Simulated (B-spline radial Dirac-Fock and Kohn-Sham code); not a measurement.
# The C-like isoelectronic sequence (6 electrons), Z = 80 to 93

The computed values come from a radial finite-basis atomic code: Dirac-Fock ΔSCF + Breit + QED. Binding energies in eV, tabulated ground configurations ([He] 2s2 2p2 throughout). No correlation.

```tsv
ion	1s	2s	outermost level	NIST ionisation energy
Hg⁷⁴⁺	91969.5	22464.7	20781.4 (2p)	22120 ± 90
Tl⁷⁵⁺	94590.4	23136.4	21363.5 (2p)	22780 ± 100
Pb⁷⁶⁺	97260.8	23822.1	21955.2 (2p)	23460 ± 110
Bi⁷⁷⁺	?	?	?	?
Po⁷⁸⁺	102754.4	25236.7	23168.2 (2p)	24860 ± 120
At⁷⁹⁺	105581.1	25966.4	23789.8 (2p)	25580 ± 140
Rn⁸⁰⁺	108456.9	26710.7	24421.5 (2p)	26310 ± 150
Fr⁸¹⁺	111391.3	27471.2	25063.5 (2p)	27060 ± 160
Ra⁸²⁺	114381.2	28247.7	25716.0 (2p)	27830 ± 170
Ac⁸³⁺	117431.0	29041.1	26379.1 (2p)	28610 ± 190
Th⁸⁴⁺	120533.1	29850.3	27053.1 (2p)	29410 ± 200
Pa⁸⁵⁺	123703.0	30678.2	27738.0 (2p)	30230 ± 220
U⁸⁶⁺	126923.3	31521.9	28434.0 (2p)	31060 ± 240
Np⁸⁷⁺	130219.1	32386.2	29141.3 (2p)	31910 ± 250
```

Problem. Fill in the row of Bi⁷⁷⁺.

Solution. 1s 99982.0, 2s 24522.1, outermost 22556.8 (2p), NIST 24150 ± 120 eV.

NIST's values are for the lowest levels; a dash marks a value that is missing or belongs to another shell. Their kind here: theoretical. Where a p, d or f shell is open in either ion the computed value averages over both j values and all terms, while the table refers to the lowest levels; that difference holds spin-orbit splitting (largest in heavy or highly charged ions), term energies where several electrons share open shells, and correlation, and it can reach 10 % or more.
